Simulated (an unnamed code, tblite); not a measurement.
Cost and result up the ladder for GeH2Me(OiPr) (C4H12GeO) (18 atoms). Charge 0, multiplicity 1. Geometry: PBE0-D4/def2-SVP.

```xyz
18

Ge    1.381   -1.031    0.120
H     2.006   -0.649    1.482
H     0.672   -2.401    0.244
C     2.693   -0.982   -1.305
H     3.115    0.030   -1.385
H     2.216   -1.240   -2.262
H     3.508   -1.693   -1.108
O     0.151    0.173   -0.354
C    -1.130    0.215    0.237
C    -2.037    0.982   -0.708
C    -1.078    0.845    1.622
H    -1.530   -0.817    0.340
H    -1.661    2.009   -0.837
H    -3.067    1.030   -0.321
H    -2.053    0.499   -1.696
H    -0.432    0.268    2.301
H    -0.674    1.868    1.556
H    -2.081    0.894    2.074
```

The unnamed code on 4 threads of Arm Neoverse V1 on a shared host; xTB runs through tblite. Times are rough, summed over both states, and most runs start from the orbitals of an earlier one. PBE0-D4/def2-TZVP serves as the yardstick here, not as an exact answer. The other state is a doublet.

The xTB rows come from tblite.

Raw xTB energies of ions are shifted by several eV.

```
            level  functions  wall time
         GFN2-xTB         41          -
         GFN1-xTB         53          -
 PBE-D4/def2-TZVP        275       11 s
PBE0-D4/def2-TZVP        275       21 s
```

Question: Estimate what each level gives for the vertical IE (eV).

Answer: 
```tsv
level	vertical IE (eV)	difference from PBE0-D4/def2-TZVP (eV)
GFN2-xTB	13.64	4.26
GFN1-xTB	14.57	5.19
PBE-D4/def2-TZVP	9.07	-0.31
PBE0-D4/def2-TZVP	9.38	0.00
```
